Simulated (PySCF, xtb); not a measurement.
In(Cl)(OH)(OMe) (CH₄ClInO₂), SMILES C[O][In]([OH])[Cl].

GFN2-xTB in xtb at its own geometry gives an orbital gap of 2.55 eV and a dipole moment of 0.96 D.

The structure is a stationary point at B3LYP-D3(BJ)/def2-SVP. The def2 effective core potentials stand for the cores of In; spin–orbit coupling is left out. The values are those of a single conformer.

Problem. What does PBE0/def2-TZVP (PySCF) give? (An estimate is asked for; the answer gives what the named calculation found.)

Solution. gap 5.57 eV (levels -8.03 and -2.46 eV), dipole 1.43 D.
